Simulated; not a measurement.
Basis sets compared for Cu(NH3)(SMe) (CH₆CuNS). The state is a singlet with charge 0. Geometry PBE0-D4/def2-SVP. The program on 4 threads of Intel Xeon Platinum 8259CL on a shared host; times are rough, and most runs start from earlier orbitals.

```xyz
10

Cu    0.653   -0.476   -0.304
N     2.434    0.347   -0.331
H     2.765    0.589    0.604
H     2.459    1.204   -0.885
H     3.129   -0.284   -0.735
S    -1.247   -1.453   -0.313
C    -2.354   -0.176    0.380
H    -2.077    0.111    1.407
H    -3.372   -0.594    0.416
H    -2.390    0.733   -0.239
```

The 6-31G sets use Cartesian d functions.

Binding counts from free atoms (Cu doublet, N quartet, H doublet, S triplet, C triplet) in the same basis, without a counterpoise term.

```csv
level,functions,energy (Eh),HOMO (eV),LUMO (eV),binding per atom (eV),wall time
HF/STO-3G,43,-2108.0588,-1.96,5.27,–,0.3 s
HF/6-31G,72,-2131.9289,-7.38,2.28,2.28,0.55 s
HF/def2-TZVP,180,-2132.3662,-7.40,1.52,2.31,1.4 s
PBE-D4/def2-SVP,107,-2134.2587,-3.34,-1.16,3.47,0.95 s
PBE-D4/def2-TZVP (with forces),180,-2134.7675,-3.79,-1.49,3.43,2 s
r2SCAN-D4/def2-TZVP,180,-2135.2042,-3.95,-0.91,3.37,2.7 s
PBE0-D4/def2-SVP,107,-2134.3103,-4.54,-0.39,3.38,1.3 s
PBE0-D4/def2-TZVP,180,-2134.8033,-4.90,-0.72,3.35,2.4 s
```

(1) Estimate the rows for PBE-D4/def2-TZVPD, r2SCAN-D4/def2-TZVPD, PBE0-D4/def2-TZVPD.

## Answers

(1) 
```json
{"level": "PBE-D4/def2-TZVPD", "functions": "222", "energy (Eh)": "-2134.7717", "HOMO (eV)": "-3.96", "LUMO (eV)": "-1.76", "binding per atom (eV)": "3.43", "wall time": "2.1 s"}
{"level": "r2SCAN-D4/def2-TZVPD", "functions": "222", "energy (Eh)": "-2135.2073", "HOMO (eV)": "-4.09", "LUMO (eV)": "-1.18", "binding per atom (eV)": "3.38", "wall time": "3.6 s"}
{"level": "PBE0-D4/def2-TZVPD", "functions": "222", "energy (Eh)": "-2134.8065", "HOMO (eV)": "-5.04", "LUMO (eV)": "-1.07", "binding per atom (eV)": "3.35", "wall time": "3 s"}
```
